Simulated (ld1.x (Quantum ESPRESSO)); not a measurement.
u(r) = r·R(r): atom against pseudo-atom (einsteinium (Es))

Columns: radius, all-electron u(r) and pseudo u(r) of the 7s shell (level -4.22 eV) of einsteinium in the configuration [Rn] 5f11 6d0 7s2 7p0; LDA (PZ), scalar-relativistic, TM semilocal scheme, ld1.x (Quantum ESPRESSO) 7.5.

```tsv
r (bohr)	all-electron	pseudo
0.202	-0.1103	0.0149
0.405	0.1381	0.0311
0.607	0.0630	0.0497
0.810	-0.1724	0.0723
1.012	-0.2619	0.1002
1.215	-0.2084	0.1353
1.418	-0.0812	0.1788
1.620	0.0656	0.2309
1.822	0.2038	0.2907
2.025	0.3214	0.3558
2.228	0.4141	0.4206
2.430	0.4823	0.4788
2.632	0.5296	0.5252
2.835	0.5590	0.5568
3.037	0.5737	0.5731
3.240	0.5768	0.5768
3.442	0.5708	0.5708
3.645	0.5576	0.5576
3.847	0.5393	0.5393
4.050	0.5170	0.5170
4.252	0.4922	0.4922
4.455	0.4655	0.4655
4.658	0.4380	0.4380
4.860	0.4102	0.4102
5.062	0.3826	0.3826
5.265	0.3555	0.3555
```

Question: How many radial nodes do the two functions have?

Answer: The all-electron 7s function has n − l − 1 = 6 (the table is too coarse to show those close to the nucleus); the pseudo-wave has 0, since the states of the same l below it are removed with the core.

Question: At about which radius was the pseudo-wave matched?

Answer: 3.50 bohr. The columns agree to 0.0005 from 3.24 bohr on; several derivatives are matched, so the curves merge somewhat inside the radius.

Question: Is the pseudo-wave norm-conserving?

Answer: Yes: the TM semilocal scheme keeps the norm inside the radius equal to the all-electron one, which fixes the energy derivative of the logarithmic derivative at the level.

The run behind this took 2.4 s on one thread (processor not recorded).
